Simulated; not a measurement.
The numbers below are computed, except where a source is named.
Species: Cf+. Configuration: [Rn] 5f10 7s1 (the NIST ground configuration). Code: a radial shooting solver on a logarithmic mesh with Libxc functionals. Model: Dirac Kohn-Sham, PBE, spin-unpolarised, spherical densities, point nucleus; open shells fill j = l - 1/2 first.

X-ray form factor f0, the Fourier transform of the density (f0(0) = 97):

sin(theta)/lambda (1/angstrom),f0 (electrons)
0.05,95.770
0.1,92.551
0.15,88.233
0.2,83.474
0.25,78.661
0.3,74.034
0.4,65.812
0.5,59.067
0.6,53.517
0.8,44.852
1,38.359
1.25,32.116
1.5,27.094
2,19.681

Cost: the run behind this took 0.21 s of wall time on one thread (processor not recorded).
